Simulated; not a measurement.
Db XIII, configuration [Rn] 5f7. Calculated with a radial shooting solver on a logarithmic mesh with Libxc functionals: scalar-relativistic Kohn-Sham, PBE, spin-polarised, spherical densities, point nucleus; open shells are filled with parallel spins first (spin-orbit coupling, left out, can overturn this in heavy ions).

Normalised radial functions P(r) = r R(r), r in bohr:

r,5d down,6p down
0.001133,0.0001,0.0062
0.001523,0.0002,0.0097
0.002031,0.0004,0.0151
0.002709,0.0008,0.0233
0.003613,0.0017,0.0355
0.004819,0.0035,0.0536
0.006428,0.0073,0.0794
0.008642,0.0152,0.1154
0.01153,0.0307,0.1590
0.01537,0.0603,0.2058
0.0205,0.1136,0.2418
0.02735,0.2026,0.2415
0.03648,0.3338,0.1720
0.04904,0.4955,0.0087
0.06541,0.6117,-0.2016
0.08724,0.5603,-0.3342
0.1164,0.2173,-0.2232
0.1552,-0.3691,0.1442
0.207,-0.8294,0.4517
0.2761,-0.6534,0.2658
0.3712,0.2712,-0.3670
0.495,1.2201,-0.6512
0.6603,1.4408,-0.0790
0.8806,0.9537,0.8190
1.175,0.3787,1.1381
1.567,0.0842,0.7453
2.106,0.0084,0.2430
2.809,0.0003,0.0372
3.747,0.0000,0.0021

5d down: eigenvalue -403.70 eV, 2 radial nodes at r = 0.130, 0.345 bohr, <r> = 0.654 bohr, 90 % of the charge inside 0.940 bohr. 6p down: eigenvalue -221.62 eV, 4 radial nodes at r = 0.0497, 0.140, 0.315, 0.677 bohr, <r> = 1.18 bohr, 90 % of the charge inside 1.65 bohr.

Run time: the run behind this took 0.2 s on one thread (processor not recorded).
